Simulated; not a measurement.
Program: an electronic-structure code.

Input file:

```yaml
crystal:
  periodic: [false, false, false]
  atoms:
    - { symbol: Ga, position_ang: [-0.383211, 0.565211, -1.750249] }
    - { symbol: S, position_ang: [-0.19297, -1.625596, -0.89382] }
    - { symbol: C, position_ang: [0.561707, -0.898437, 0.551106] }
    - { symbol: C, position_ang: [-0.159204, 0.032858, 1.433276] }
    - { symbol: S, position_ang: [1.02824, 0.964836, 0.363995] }
    - { symbol: H, position_ang: [-1.752338, 1.296438, -1.494581] }
    - { symbol: H, position_ang: [0.607812, 0.840408, -2.933926] }
    - { symbol: H, position_ang: [1.377052, -1.475737, 1.002865] }
    - { symbol: H, position_ang: [0.129657, 0.069676, 2.489653] }
    - { symbol: H, position_ang: [-1.216755, 0.230335, 1.231682] }
basis:
  gaussian: { orbitals: def2-SVP }
hamiltonian:
  xc: b3lyp
neb:
  order_check: false
  images: 9
  f_tol: 0.05
  max_iterations: 8
  initial_path: linear
  final_atoms:
    - { symbol: Ga, position_ang: [-0.19786969, 0.61483577, -1.54660626] }
    - { symbol: S, position_ang: [-0.04220554, -1.59345767, -0.38635804] }
    - { symbol: C, position_ang: [0.77213615, -0.72125766, 1.05682002] }
    - { symbol: C, position_ang: [-0.22942963, 0.20305246, 1.61708455] }
    - { symbol: S, position_ang: [0.79398506, 1.29811573, 0.52053042] }
    - { symbol: H, position_ang: [-1.71728874, 0.98303731, -1.6467016] }
    - { symbol: H, position_ang: [0.88046839, 0.59272873, -2.67839064] }
    - { symbol: H, position_ang: [1.08796198, -2.054328, -0.97023901] }
    - { symbol: H, position_ang: [-0.0429552, 0.4992767, 2.65757863] }
    - { symbol: H, position_ang: [-1.30481279, 0.17798862, 1.37628294] }
  optimiser: quickmin
```

Run as:

```bash
$ dft run input.yaml --threads 2 --pin off --max-ram 3072MiB --backend cpu --events-out ev --progress --plain --runs-dir out
```

Question: Does this input run?

Answer: The input was rejected before any iteration.

```
Error: YAML parse error: error: line 35 column 14: unknown variant `quickmin`, expected one of quadratic_models, fire, lbfgs
  --> <input>:35:14
   |
33 |     - { symbol: H, position_ang: [-0.0429552, 0.4992767, 2.65757863] }
34 |     - { symbol: H, position_ang: [-1.30481279, 0.17798862, 1.37628294] }
35 |   optimiser: quickmin
   |              ^ unknown variant `quickmin`, expected one of quadratic_models, fire, lbfgs
```

The B3LYP/def2-SVP path search behind this (10 atoms in its input) lasted 0.01 s of wall time on 2 threads of Arm Neoverse V2. The host was shared, so the time is rough. The program was a development build.
